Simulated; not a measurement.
The numbers below are computed, except where a source is named.
Np, configuration [Rn] 5f(up 3, down 1) 6d(up 0.5, down 0.5) 7s2 (fractional occupations, a model configuration).

Level of theory: scalar-relativistic Kohn-Sham, PBE, spin-polarised, spherical densities, point nucleus (a radial shooting solver on a logarithmic mesh with Libxc functionals).

Energy parts (eV):
| part | energy |
|---|---|
| total | -782799.36 |
| kinetic | 926314.07 |
| electron-nucleus | -1986717.27 |
| Hartree | 290697.45 |
| exchange-correlation | -13093.61 |

Orbitals (lengths in bohr, moments of r in powers of bohr; r(max) is where P^2 peaks):
orbital,occ.,eigenvalue (eV),<r^4>,<r^2>,r(max)
1s down,1,-119230.2,1.841e-07,0.0002532,0.007952
1s up,1,-119230.2,1.841e-07,0.0002532,0.007952
2s up,1,-22385.99,0.00002509,0.003780,0.04745
2s down,1,-22385.98,0.00002509,0.003780,0.04745
2p up,3,-18511.73,0.00002317,0.003405,0.04071
2p down,3,-18511.73,0.00002317,0.003405,0.04071
3s up,1,-5673.195,0.0008849,0.02422,0.1344
3s down,1,-5673.007,0.0008849,0.02422,0.1344
3p up,3,-4601.313,0.001067,0.02611,0.1376
3p down,3,-4601.116,0.001067,0.02611,0.1376
3d up,5,-3690.846,0.0008249,0.02177,0.1125
3d down,5,-3690.693,0.0008248,0.02176,0.1125
4s up,1,-1456.147,0.01779,0.1116,0.2992
4s down,1,-1456.023,0.01779,0.1116,0.2992
4p up,3,-1106.386,0.02490,0.1307,0.3205
4p down,3,-1106.284,0.02489,0.1307,0.3205
4d up,5,-760.9732,0.03121,0.1425,0.3234
4d down,5,-760.8618,0.03119,0.1425,0.3235
4f up,7,-396.8349,0.03539,0.1411,0.2804
4f down,7,-396.6547,0.03535,0.1411,0.2805
5s up,1,-326.2409,0.3174,0.4761,0.6204
5s down,1,-325.6190,0.3162,0.4753,0.6201
5p up,3,-217.7114,0.5263,0.6074,0.6903
5p down,3,-216.8735,0.5239,0.6061,0.6898
5d up,5,-105.1187,1.075,0.8436,0.7792
5d down,5,-104.0558,1.070,0.8415,0.7781
6s up,1,-50.4685,7.564,2.296,1.316
6s down,1,-49.3421,7.687,2.312,1.317
6p up,3,-24.3848,18.97,3.549,1.574
6p down,3,-23.5310,19.65,3.603,1.580
5f up,3,-4.7631,14.65,2.450,1.018
7s up,1,-4.3701,498.7,17.87,3.396
7s down,1,-4.2359,529.5,18.39,3.443
5f down,1,-3.6783,17.62,2.590,1.018
6d up,0.5,-2.4041,307.6,12.31,2.336
6d down,0.5,-2.1107,372.8,13.40,2.387

The highest occupied level is 6d down at -2.111 eV. The density falls to 0.001 e/bohr^3 at r = 5.32 bohr.

The run behind this took 0.47 s of wall time on one thread (processor not recorded).
